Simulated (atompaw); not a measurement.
## neptunium (Np): one change to a PAW (atompaw) potential, before and after

neptunium (Np), PAW, made with atompaw 4.2.0.5 (PBE, scalar-relativistic). Core [Xe] 4f14 5d10, reference 5f4 6s2 6p6 6d1 7s1.75 7p0 (charge +0.25). Waves: 6s (bound): rc 2.00 bohr; 7s (bound): rc 1.95 bohr; 6p (bound): rc 1.90 bohr; 7p (bound, empty): rc 2.85 bohr; 6d (bound): rc 3.00 bohr; 6d channel at 0.2 Ry: rc 3.00 bohr; 5f (bound): rc 1.45 bohr; 5f channel at -0.1 Ry: rc 3.00 bohr. Local part: bessel scheme, radius 2.40 bohr. Core correction: smooth core density matched at 1.90 bohr. Augmentation charge: sinc compensation charge, radius 2.95 bohr; PAW radius 3.00 bohr; waves and projectors: custom rrkj gramschmidtortho.

Change: wave 7s (bound): rc 1.95 bohr becomes 7s (bound): rc 2.66 bohr.

Cutoffs: the cutoffs (Ry, on a coarse ladder) from which the occupation-weighted sum of valence levels, in a spherical-Bessel basis at the reference potential, stays within 10 and 1 mRy of its value at 400 Ry; they do not see the model core or the augmentation charge, which bear on the density cutoff.

Question: What does the change do?

Answer: The potential gets neither clearly harder nor softer (70 Ry and 110 Ry → 70 Ry and 110 Ry); the f channel sets the loose cutoff, while the largest relative change is in s, which becomes softer; neither file shows a bound ghost.

```csv
quantity,base,changed
"cutoff, loose",70 Ry,70 Ry
"cutoff, tight",110 Ry,110 Ry
loose cutoff by channel (10 mRy a level),"s 12 Ry, p 15 Ry, d 8 Ry, f 55 Ry","s 10 Ry, p 15 Ry, d 8 Ry, f 55 Ry"
bound ghosts,none,none
s: phases at 3.02 bohr within 0.05 rad from the reference energy up to (Ry; the scan ends near 5),4.0,4.4
p: phases at 3.02 bohr within 0.05 rad from the reference energy up to (Ry; the scan ends near 5),to the end of the scan,to the end of the scan
d: phases at 3.02 bohr within 0.05 rad from the reference energy up to (Ry; the scan ends near 5),to the end of the scan,to the end of the scan
f: phases at 3.02 bohr within 0.05 rad from the reference energy up to (Ry; the scan ends near 5),0.5,0.5
lowest overlap eigenvalue by channel,"s 0.28, p 0.00, d 0.96, f 0.19","s 0.08, p 0.00, d 0.96, f 0.19"
```

 The cutoffs see the waves, projectors and local potential, not the compensation charge or the core.

Two timed runs behind this took 10 s of wall time each, on one thread (processor not recorded).
